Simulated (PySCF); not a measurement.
Ligands exchanged one at a time, Sn C2H5-H. All species are isolated molecules in the gas phase. One relaxed conformer stands for each flexible species; it need not be the lowest. Strings in code marks are SMILES.

Computed with PBE-D3(BJ)/def2-TZVP // B3LYP-D3(BJ)/def2-SVP in PySCF. All candidates: neutral, multiplicity 1. 

```yaml
HOMO–LUMO gap: 7.52 eV
LUMO: -0.40 eV
HOMO: -7.92 eV
```

Q: Which member has these values?
(A) `C[CH2][SnH]([CH2]C)[CH2]C`
(B) `[SnH4]`
(C) `C[CH2][SnH2][CH2]C` (C–C–Sn–C torsion -180°, C–Sn–C–C torsion -178°)
(D) `C[CH2][Sn]([CH2]C)([CH2]C)[CH2]C`

A: B, `[SnH4]`. The others give `C[CH2][SnH]([CH2]C)[CH2]C`: 5.84 eV, -0.18 eV, -6.02 eV; `C[CH2][SnH2][CH2]C` (C–C–Sn–C torsion -180°, C–Sn–C–C torsion -178°): 5.91 eV, -0.29 eV, -6.19 eV; `C[CH2][Sn]([CH2]C)([CH2]C)[CH2]C`: 5.57 eV, -0.30 eV, -5.86 eV
